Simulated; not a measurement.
## Two structures, one formula

The two ends of one reaction step of CH6OSSi, closed shell (PBE0-D4/def2-TZVP).

A:

Si1  (-0.209, 0.052, -0.580)
S2  (1.219, 1.589, -1.007)
O3  (0.352, -1.441, -0.989)
H4  (0.749, -1.530, -1.857)
H5  (-1.364, 0.456, -1.425)
C6  (-0.650, -0.049, 1.216)
H7  (2.126, 1.144, -0.118)
H8  (-1.074, 0.896, 1.561)
H9  (0.234, -0.273, 1.818)
H10  (-1.383, -0.843, 1.380)
(Å)

B:

Si1  (-0.499, -0.519, -0.474)
S2  (1.402, 1.135, -0.963)
O3  (0.177, -1.820, -0.905)
H4  (1.516, 0.551, -2.169)
H5  (-1.447, 0.222, -1.361)
C6  (-0.791, -0.020, 1.295)
H7  (2.249, 0.250, -0.407)
H8  (-0.976, 1.053, 1.388)
H9  (0.047, -0.305, 1.934)
H10  (-1.678, -0.546, 1.661)
(Å)

Computed with an electronic-structure code (basis: def2-TZVPP); correlated methods freeze the cores. B3LYP uses VWN-RPA correlation.

(1) Which structure is lower at CCSD(T), and by how much? (To be estimated.)

No T1 diagnostic of these runs exceeds 0.016.

Results:

(1) Computed: A, by 49.98 kcal/mol (electronic energy, against the other). By their contacts, A is CH₆OSSi ([CH3][SiH]([OH])[SH]) and B is CH₆OSSi ([CH3][SiH]([O])[SH2]).

All methods give the same order:

| method | E(B) − E(A) (kcal/mol) |
| --- | --- |
| SPW92 | 47.99 |
| PBE-D4 | 45.33 |
| BLYP-D4 | 42.80 |
| r2SCAN-D4 | 48.73 |
| B97M-V | 49.72 |
| PBE0-D4 | 50.49 |
| B3LYP-D4 | 47.46 |
| r2SCAN0-D4 | 52.32 |
| BHLYP-D4 | 52.75 |
| CAM-B3LYP-D4 | 49.75 |
| wB97X-V | 50.77 |
| wB97M-V | 49.99 |
| B2PLYP | 48.27 |
| PBE-QIDH | 52.44 |
| RPA on PBE | 47.28 |
| HF | 57.24 |
| MP2 | 49.56 |
| CCSD | 51.57 |
| CCSD(T) | 49.98 |

Labels in which every atom is bracketed show which atoms are joined, not bond orders.

For scale, one of the runs: CCSD(T)/def2-TZVPP, 230 basis functions, launched by `dft run in.yaml --threads 4 --pin off --events-out ev --progress --plain --max-ram 9574MiB`. Hardware: 4 CPU threads of an Arm Neoverse V2, shared host. Wall time 64 s; peak host memory 3.8 GiB.
